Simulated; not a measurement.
Reactions of H$_{4}$NOSb, SMILES `[NH2][SbH][OH]`.

Gas-phase electronic energies from the program, PBE0-D4/def2-TZVP geometries. CBS: MP2 limit from def2 TZ/QZ plus the TZ coupled-cluster correction, frozen cores. This one scheme is used for every species. def2 core potentials past Kr. For Ge, Nb, Sb outer-core shells are correlated without core-valence functions, which leaves a few kJ/mol of doubt a bond. Scalar relativity is left out up to krypton. Each species was taken in one conformer, which may not be the lowest.

Order these by ΔE at CCSD(T)/CBS, lowest first. (Best estimate.)
A. `[NH2][SbH][OH]` + CH₄ → `[CH3][SbH][NH2]` + H₂O
B. `[NH2][SbH][OH]` + `N[SiH2]CS[SiH3]` → `N[SiH2][SbH][OH]` + `NCS[SiH3]`
C. `[NH2][SbH][OH]` + `C[N]=[Nb]([CH3])([NH2])[F]` → `[CH3][Sb]([NH2])[OH]` + `[CH3][Nb](=[NH])([NH2])[F]`
D. `[NH2][SbH][OH]` + `CC1([SiH3])C[SiH2]1` → `[NH2][SbH][SiH3]` + `CC1(O)C[SiH2]1`
E. `[NH2][SbH][OH]` + `[BH2][GeH]([CH3])[CH3]` → `[CH3][SbH][OH]` + `[BH2][GeH]([CH3])[NH2]`
F. `[NH2][SbH][OH]` + `[OH][GeH2][CH2][SiH3]` → `[OH][SbH][SiH3]` + `N[CH2][GeH2][OH]`
G. `[NH2][SbH][OH]` + CH₄ → `[CH3][SbH][OH]` + NH₃

C (-13.0 kcal/mol), E (+0.4 kcal/mol), G (+4.7 kcal/mol), A (+9.6 kcal/mol), B (+14.8 kcal/mol), F (+17.8 kcal/mol), D (+21.0 kcal/mol).

Largest T1 diagnostic: 0.020, for `[CH3][Nb](=[NH])([NH2])[F]`.

Wall-clock times of runs on species here: PBE0-D4/def2-TZVP vibrational analysis (15 runs), 0.8 s to 4.4 min each. They ran on 2 to 4 threads of various AMD EPYC, Arm Neoverse and Intel Xeon processors (where recorded), plus one NVIDIA H100 GPU for one of the runs. Some shared hosts and GPUs; development build.
